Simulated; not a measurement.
Values are calculated unless marked as measured or tabulated.
All-electron atom: Co4+ in [Ne] 3s1 3p6 3d5 4s1 (not the ground configuration). Code: a radial shooting solver on a logarithmic mesh with Libxc functionals. Model: scalar-relativistic Kohn-Sham, exchange-only PBE, spin-polarised, spherical densities, point nucleus; open shells are filled with parallel spins first.

Radial electron density D(r) = 4 pi r^2 rho(r):

```
   r/bohr * D(r) (the largest magnitude, 36.3, reaches the edge; | marks zero)
 0.004593 |    *
 0.005221 |     *
 0.005934 |      *
 0.006744 |        *
 0.007665 |          *
 0.008711 |            *
 0.009901 |              *
  0.01125 |                  *
  0.01279 |                     *
  0.01465 |                         *
  0.01665 |                             *
  0.01893 |                                 *
  0.02151 |                                     *
  0.02445 |                                         *
  0.02779 |                                            *
  0.03158 |                                               *
   0.0359 |                                                *
   0.0408 |                                                *
  0.04637 |                                               *
   0.0527 |                                             *
  0.06038 |                                           *
  0.06862 |                                        *
  0.07799 |                                      *
  0.08864 |                                      *
   0.1007 |                                        *
   0.1145 |                                           *
   0.1301 |                                               *
   0.1479 |                                                   *
   0.1681 |                                                      *
   0.1911 |                                                      *
   0.2189 |                                                  *
   0.2488 |                                           *
   0.2828 |                                   *
   0.3214 |                            *
   0.3653 |                       *
   0.4151 |                     *
   0.4718 |                     *
   0.5363 |                       *
   0.6095 |                         *
   0.6927 |                        *
   0.7873 |                      *
    0.902 |                 *
    1.025 |            *
    1.165 |        *
    1.324 |     *
    1.505 |   *
    1.711 | *
    1.944 | *
     2.21 |*
    2.511 |*
    2.854 *
     3.27 *
    3.717 *
    4.224 *
    4.801 *
    5.457 *
```

D(r) has 3 maxima, at r = 0.0392, 0.178, 0.634 bohr, and minima at 0.0852, 0.425 bohr, inside which lie 2.11, 10.81 electrons.

Cost: the run behind this took 0.14 s of wall time on one thread of AMD EPYC 7R43. The host was shared, so the time is rough.
